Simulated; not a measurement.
Input for the program:
Input:
```yaml
crystal:
  periodic: [false, false, false]
  atoms:
    - {symbol: Te, position_ang: [-0.00170000, 0.78910000, 0.00000000]}
    - {symbol: H, position_ang: [-1.13910000, -0.39800000, 0.00000000]}
    - {symbol: H, position_ang: [1.14080000, -0.39100000, 0.00000000]}
basis:
  gaussian:
    orbitals: def2-SVP
hamiltonian:
  xc: hf
total_charge: -1
magnetization: {spin_polarized: true, initial_magnetization: 1}
```

### Question
Give the number of basis functions at the level HF/def2-SVP.

### Answer
36

### Question
What <S^2> does HF/def2-SVP give?

### Answer
0.765

### Question
What total energy does HF/def2-SVP give?

### Answer
-536.118253 Ry

A gas-phase anion may not be bound at this level; its values then depend on the basis.
